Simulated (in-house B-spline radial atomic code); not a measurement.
Ionisation energies along the 44-electron series, configuration [Kr] 4d8, as differences of self-consistent energies. NIST's values go from ground level to ground level; the uncertainty of those that are theory runs from under 0.1 % in few-electron ions to several per cent in heavy many-electron ones. Computed with a B-spline radial code for spherical atoms: non-relativistic Hartree-Fock, average of the configuration, point nuclei.

This level leaves out relativity, spin-orbit splitting included, which matters for heavy ions.

| ion | configuration after | ionisation energy (eV) | IE/(q+1)² (eV) | -ε less Coulomb ΔSCF (eV) | tabulated value (eV) | tabulated kind | computed minus tabulated (eV) |
| --- | --- | --- | --- | --- | --- | --- | --- |
| W30+ | [Kr] 4d7 | 1237.1 | 1.2873 | 1.4787 | 1230.4 | semi-empirical | 6.7 |
| Re31+ | [Kr] 4d7 | 1305.6 | 1.275 | 1.4814 | 1294 | tabulated theory | 11.6 |
| Os32+ | [Kr] 4d7 | 1375.9 | 1.2635 | 1.4841 | 1364 | tabulated theory | 11.9 |
| Ir33+ | [Kr] 4d7 | 1447.9 | 1.2525 | 1.4868 | 1436 | tabulated theory | 11.9 |
| Pt34+ | [Kr] 4d7 | 1521.6 | 1.2421 | 1.4895 | 1509 | tabulated theory | 12.6 |
| Au35+ | [Kr] 4d7 | 1597.0 | 1.2323 | 1.4921 | 1584 | tabulated theory | 13.0 |
| Hg36+ | [Kr] 4d7 | 1674.2 | 1.2229 | 1.4947 | 1661 | tabulated theory | 13.2 |
| Tl37+ | [Kr] 4d7 | 1753.1 | 1.214 | 1.4972 | 1740 | tabulated theory | 13.1 |
| Pb38+ | [Kr] 4d7 | 1833.6 | 1.2056 | 1.4997 | 1819 | tabulated theory | 14.6 |
| Bi39+ | [Kr] 4d7 | 1915.9 | 1.1975 | 1.5022 | 1902 | tabulated theory | 13.9 |
| Po40+ | [Kr] 4d7 | 2000.0 | 1.1897 | 1.5046 | 1986 | tabulated theory | 14.0 |
| At41+ | [Kr] 4d7 | 2085.7 | 1.1824 | 1.507 | 2071 | tabulated theory | 14.7 |
| Rn42+ | [Kr] 4d7 | 2173.1 | 1.1753 | 1.5093 | 2158 | tabulated theory | 15.1 |
| Fr43+ | [Kr] 4d7 | 2262.3 | 1.1685 | 1.5117 | 2247 | tabulated theory | 15.3 |
| Ra44+ | [Kr] 4d7 | 2353.1 | 1.162 | 1.5139 | 2338 | tabulated theory | 15.1 |
| Ac45+ | [Kr] 4d7 | 2445.7 | 1.1558 | 1.5162 | 2430 | tabulated theory | 15.7 |
| Th46+ | [Kr] 4d7 | 2540.0 | 1.1498 | 1.5183 | 2524 | tabulated theory | 16.0 |

Run times: 34 timed runs behind this needed 0.04 to 0.25 s of wall time each (median 0.07 s), on one thread (processor not recorded).
